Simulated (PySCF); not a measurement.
Species: C₆H₁₃N.
Z-matrix (Å and degrees, GFN2-xTB geometry), rows numbered from 1:
```
C 
C   1  1.5233
C   2  1.5321  1  113.42
C   3  1.5259  2  112.34  1   -66.55
N   3  1.4499  2  107.99  1   174.34
C   5  1.4380  3  118.65  2   -83.30
C   5  1.4378  3  118.39  2  -154.93
H   1  1.0876  2  110.06  3  -173.97
H   1  1.0884  2  110.65  3   -54.39
H   1  1.0868  2  111.14  3    66.24
H   2  1.0927  1  109.19  3   120.58
H   2  1.0910  1  110.05  3  -121.67
H   3  1.1084  2  108.65  1    53.92
H   4  1.0877  3  109.95  2  -174.22
H   4  1.0867  3  109.78  2   -55.04
H   4  1.0860  3  110.73  2    65.82
H   6  1.0812  5  115.58  7  -110.92
H   6  1.0865  5  118.87  7   106.84
H   7  1.0864  5  118.81  6  -106.77
H   7  1.0810  5  115.63  6   110.96
```

Probes without a nucleus sit at each ring's centroid and 1 Å off its mean plane on both sides; NICS is minus the shielding there, NICSzz its component along the normal. Level: GIAO PBE0/pcSseg-1 (PySCF, non-relativistic, gas phase) on the GFN2-xTB geometry, one conformer.

Ring bond lengths (Å), with Mayer bond orders in brackets: N5–C6 1.438 (0.94), C6–C7 1.479 (1.03), C7–N5 1.438 (0.93).

Problem. What do the NICS probes read (ppm)?

Solution. 
```json
{"ring": "N5–C6–C7", "type": "3-membered ring with N; formal bonds all single", "NICS(0)": "-46.2", "NICS(1), two faces": "-8.7 / -6.8", "NICS(1)zz, two faces": "-20.4 / -23.9", "rms pucker (Å)": "0.00", "centre to ring atoms, mean (Å)": "0.84"}
```

Problem. What can be read from them?

Solution. 
- N5–C6–C7: mean NICS(1)zz -22.1 ppm, shielded. C6, C7 have four or more neighbours; no verdict on aromaticity is drawn. The two faces differ by 3.5 ppm, so no symmetry operation interchanges them. NICS(0) lies 38 ppm below the mean NICS(1).

Problem. List the ring angles and the Hirshfeld charges of the ring atoms.

Solution. 
- N5–C6–C7: N5 61.9° (-0.114 e), C6 59.1° (-0.051 e), C7 59.1° (-0.051 e); sum 180.0° against 180° for a flat convex ring.

Problem. How shielded are the nuclei of the rings and their hydrogens (means over atoms taken as equivalent)?

Solution. 
```json
{"atoms": "N5", "environment": "tertiary amine nitrogen", "σ isotropic (ppm)": "219.1", "principal values of the symmetric part, first atom (ppm)": "123.8, 240.6, 292.9"}
{"atoms": "C6 (×2)", "environment": "sp3 carbon bound to nitrogen", "σ isotropic (ppm)": "160.3", "principal values of the symmetric part, first atom (ppm)": "109.7, 171.5, 199.5"}
{"atoms": "H17 (×2)", "environment": "methylene hydrogen", "σ isotropic (ppm)": "30.45", "principal values of the symmetric part, first atom (ppm)": "24.0, 25.9, 40.6"}
{"atoms": "H18 (×2)", "environment": "methylene hydrogen", "σ isotropic (ppm)": "30.44", "principal values of the symmetric part, first atom (ppm)": "26.0, 28.8, 37.3"}
```

Timing: the PBE0/pcSseg-1 NMR shielding run behind this (20 atoms in its input) took 33 s of wall time on one thread (processor not recorded).
